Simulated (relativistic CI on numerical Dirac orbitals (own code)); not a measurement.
# Fm82+: q coefficients and field-shift factors

These numbers are calculated, not measured: Dirac-Coulomb-Breit CI, orbitals from a KLI potential per configuration, derivatives by finite differences, unscaled Slater integrals, QED left out (own radial code, finite nucleus).

Configurations in the expansion (outside the closed core [Ne]): 3s2 3p6, 3s2 3p5 3d, 3s 3p6 3d, 3p6 3d2, 3p5 3d3. Double excitations out of closed p, d and f shells are left out; levels of such configurations are missing from the list, as are those of other unlisted configurations, and high levels can miss mixing partners.

With x = (α/α₀)² − 1 an excitation energy changes as ω = ω₀ + qx; K = 2q/ω₀ is the relative enhancement. Terms are leading LS components, so labels can repeat. The field-shift factor is F = δν/δ⟨r²⟩ for the transition from the lowest level.

Lowest level 3s2 3p6 1S_0.

```tsv
Level	ω₀ (cm⁻¹)	q (cm⁻¹)	F (GHz/fm²)
3s2 3p5 3d 3P°_0	2875826	328300	226
3s2 3p5 3d 3P°_1	3025843	337600	231
3s2 3p5 3d 3F°_3	3041251	304200	229
3s2 3p5 3d 3D°_2	3099216	321600	231
3s2 3p5 3d 3F°_4	5492689	2.947e+06	531
3s2 3p5 3d 1D°_2	5565189	2.965e+06	532
3s2 3p5 3d 3D°_3	5693711	2.967e+06	537
3s2 3p5 3d 1P°_1	6043161	3e+06	521
3s2 3p5 3d 3F°_2	15584800	1.942e+07	-15000
3s2 3p5 3d 3D°_1	16039563	1.954e+07	-15100
3s2 3p5 3d 3P°_2	18150500	2.21e+07	-14700
3s2 3p5 3d 3F°_3	18207912	2.21e+07	-14700
3s 3p6 3d 3D_1	18621062	2.048e+07	-104000
```

At this charge energies of transitions that change n are usually good to better than 1 %, and those within a shell (Δn = 0) to a few per cent.

(1) Which transition from the lowest level has the largest |K|?

Results:

(1) 3s2 3p5 3d 3F°_2 at 15584800 cm⁻¹, K = 2.49.
